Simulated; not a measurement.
Ra3+, 85 electrons, occupied as [Hg] 6p4 5f1 (not the ground configuration).

Method: Dirac Kohn-Sham, PBEsol, spin-unpolarised, spherical densities, finite nucleus; open shells fill j = l - 1/2 first; Fermi nuclear charge, rms radius 5.7211 fm; computed with a radial shooting solver on a logarithmic mesh with Libxc functionals.

Energy parts (hartree):
total: -25029.9357
kinetic: 29946.2643
electron-nucleus: -63917.9809
Hartree: 9376.2541
exchange-correlation: -434.4732

Orbitals (lengths in bohr, moments of r in powers of bohr):
| orbital | occ. | eigenvalue (hartree) | <r> | <r^4> | <r^2> | small-component weight |
|---|---|---|---|---|---|---|
| 1s1/2 | 2 | -3817.892 | 0.01457 | 2.480e-07 | 0.0002966 | 1.15e-01 |
| 2s1/2 | 2 | -701.7066 | 0.06048 | 0.00003440 | 0.004401 | 2.68e-02 |
| 2p1/2 | 2 | -676.2467 | 0.04922 | 0.00001989 | 0.003057 | 2.70e-02 |
| 2p3/2 | 4 | -563.3010 | 0.05890 | 0.00003510 | 0.004227 | 2.32e-02 |
| 3s1/2 | 2 | -174.6631 | 0.1573 | 0.001229 | 0.02846 | 9.14e-03 |
| 3p1/2 | 2 | -162.9800 | 0.1481 | 0.001049 | 0.02566 | 9.10e-03 |
| 3p3/2 | 4 | -137.2733 | 0.1656 | 0.001589 | 0.03186 | 7.99e-03 |
| 3d3/2 | 4 | -118.2532 | 0.1432 | 0.001019 | 0.02405 | 7.89e-03 |
| 3d5/2 | 6 | -112.9195 | 0.1484 | 0.001150 | 0.02571 | 7.60e-03 |
| 4s1/2 | 2 | -43.46716 | 0.3439 | 0.02566 | 0.1336 | 3.25e-03 |
| 4p1/2 | 2 | -38.25704 | 0.3430 | 0.02644 | 0.1340 | 3.16e-03 |
| 4p3/2 | 4 | -31.70917 | 0.3787 | 0.03887 | 0.1629 | 2.73e-03 |
| 4d3/2 | 4 | -23.26558 | 0.3779 | 0.04220 | 0.1647 | 2.52e-03 |
| 4d5/2 | 6 | -22.04879 | 0.3889 | 0.04709 | 0.1742 | 2.42e-03 |
| 4f5/2 | 6 | -10.99176 | 0.3850 | 0.05616 | 0.1748 | 2.07e-03 |
| 4f7/2 | 8 | -10.68920 | 0.3906 | 0.05934 | 0.1799 | 2.03e-03 |
| 5s1/2 | 2 | -9.70436 | 0.7325 | 0.5088 | 0.6001 | 9.85e-04 |
| 5p1/2 | 2 | -7.76188 | 0.7680 | 0.6334 | 0.6629 | 8.95e-04 |
| 5p3/2 | 4 | -6.32200 | 0.8496 | 0.9502 | 0.8110 | 7.53e-04 |
| 5d3/2 | 4 | -3.49688 | 0.9792 | 1.842 | 1.092 | 5.67e-04 |
| 5d5/2 | 6 | -3.29270 | 1.010 | 2.092 | 1.163 | 5.36e-04 |
| 6s1/2 | 2 | -2.11385 | 1.656 | 13.35 | 3.059 | 2.23e-04 |
| 6p1/2 | 2 | -1.58564 | 1.858 | 21.74 | 3.864 | 1.76e-04 |
| 6p3/2 | 2 | -1.35919 | 2.067 | 33.11 | 4.778 | 1.44e-04 |
| 5f5/2 | 1 | -0.66400 | 1.925 | 42.19 | 4.545 | 1.63e-04 |
| 5f7/2 | 0 | -0.65064 | 1.969 | 45.94 | 4.751 | 1.56e-04 |

The highest occupied level is 5f5/2 at -18.068 eV. The density falls to 0.001 e/bohr^3 at r = 3.78 bohr. Summed over all electrons, <r^2> = 50.96 bohr^2, which gives a Langevin (diamagnetic) susceptibility term of -40.4 x 10^-6 cm^3/mol. The electron density at the nucleus is 4.428e+06 e/bohr^3.

Time and hardware: the calculation behind this took 0.25 s (wall time) on one thread (processor not recorded).
